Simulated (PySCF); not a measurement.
A survey of 15N NMR shifts

[PySCF: shieldings: GIAO PBE0/pcSseg-1; geometry from GFN2-xTB; no relativistic terms; fast rotation and ring inversion assumed for equivalent nuclei; no solvent; one conformer]

Shieldings were converted by a linear fit to measured shifts: 15N (scatter 6.3 ppm rms vs CH3NO2, solution or neat liquid). A few per cent of atoms miss by over 2 rms, more outside the fitted compound classes.

(1) Give the 15N shifts of `CN[SiH2][C@@H]([SiH3])C(F)F`, `C/C=C(\C#N)C#CC#N`, `N#CC/C=C1C=C/1C#N`, `CCn1ncpc1Cl`.

(2) Order these by 15N shift, lowest first.
A. CC/C=P\N(CC)CC
B. CC1=COC(=O)[C@@H]1C#N
C. CN=P1(C)CCCCC1
D. C=C(C)S[SiH2]NC

Results:

(1) 
```json
{"compound": "CN[SiH2][C@@H]([SiH3])C(F)F", "environment": "nitrogen bonded to C, Si, H", "δ (ppm)": "-378.1"}
{"compound": "[CH3:1]/[CH:2]=[C:3](\\[C:4]#[N:5])[C:6]#[C:7][C:8]#[N:9]", "environment": "N5: nitrile nitrogen", "δ (ppm)": "-90.1"}
{"compound": "[CH3:1]/[CH:2]=[C:3](\\[C:4]#[N:5])[C:6]#[C:7][C:8]#[N:9]", "environment": "N9: nitrile nitrogen", "δ (ppm)": "-96.9"}
{"compound": "[N:1]#[C:2][CH2:3]/[CH:4]=[C:5]1[CH:6]=[C:7]/1[C:8]#[N:9]", "environment": "N9: nitrile nitrogen", "δ (ppm)": "-52.1"}
{"compound": "[N:1]#[C:2][CH2:3]/[CH:4]=[C:5]1[CH:6]=[C:7]/1[C:8]#[N:9]", "environment": "N1: nitrile nitrogen", "δ (ppm)": "-118.8"}
{"compound": "[CH3:1][CH2:2][n:3]1[n:4][cH:5][p:6][c:7]1[Cl:8]", "environment": "N4: pyridine-type nitrogen of an azole", "δ (ppm)": "-48.3"}
{"compound": "[CH3:1][CH2:2][n:3]1[n:4][cH:5][p:6][c:7]1[Cl:8]", "environment": "N3: pyrrole-type ring nitrogen", "δ (ppm)": "-155.3"}
```

(2) D (-378.3 ppm, nitrogen bonded to C, Si, H), C (-353.7 ppm, nitrogen bonded to C, P), A (-322.5 ppm, nitrogen bonded to 2 C, P), B (-113.0 ppm, nitrile nitrogen).

Time and hardware: 8 timed runs behind this (PBE0/pcSseg-1 NMR shielding; inputs of 13 to 25 atoms) needed 18 s to 2.6 min of wall time each (median 74 s), on one thread of various AMD EPYC, Arm Neoverse and Intel Xeon processors (where recorded). Some hosts were shared with other jobs, which can slow a run.
